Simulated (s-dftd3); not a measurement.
H6Al2, singlet, geometry from GFN2-xTB (such geometries of metal compounds can be far from the true shape); D3(zero) for tpssh run with s-dftd3.

The s-dftd3 input:
```
$ s-dftd3 mol.xyz --zero tpssh --json dftd3.json --noedisp --grad

# file mol.xyz
8

Al     1.29340803     0.00694438     0.06286615
Al    -1.29170476    -0.00745144    -0.09136742
H      0.02796464     1.16227899    -0.57720055
H      1.13410454     0.03414778     1.60881325
H      2.68228510     0.00053968    -0.63718582
H      0.03849372    -1.18206371    -0.53486313
H     -1.31765234     0.02049459     1.46253600
H     -2.58733821    -0.02880547    -0.95158324
```

Output, abridged:

```
-----------------------------------
 s i m p l e   D F T - D 3  v1.4.0
-----------------------------------

Zero (Chai-Head-Gordon) damping: tpssh-D3(0)
--------------------
  s6         1.0000
  s8         1.2190
  s9         0.0000
 rs6         1.2230
 rs8         1.0000
 alp        14.0000
--------------------

Dispersion energy:      -2.0062934037757E-03 Eh

Gradient norm:           4.0743220316003E-04 Eh/a0
--------------------------------------------------
     #    Z           dE/dx      dE/dy      dE/dz
--------------------------------------------------
     1   13 Al   -1.104E-04  1.266E-06  9.758E-05
     2   13 Al    9.801E-05  2.427E-06  1.100E-04
     3    1 H     4.116E-06 -1.259E-05 -6.781E-05
     4    1 H    -1.372E-04 -1.997E-07  2.307E-05
     5    1 H     1.844E-04 -1.859E-07 -5.615E-05
     6    1 H     4.014E-06  1.017E-05 -6.823E-05
     7    1 H     1.335E-04  1.308E-06  3.922E-05
     8    1 H    -1.764E-04 -2.195E-06 -7.768E-05
--------------------------------------------------

Virial:
--------------------------------------------------
      component           x          y          z
--------------------------------------------------
          x       6.621E-04  3.352E-06  8.375E-06
          y       3.352E-06 -5.023E-05  1.036E-05
          z       8.375E-06  1.036E-05  5.213E-04
--------------------------------------------------

[Info] JSON dump of results written to 'dftd3.json'
```
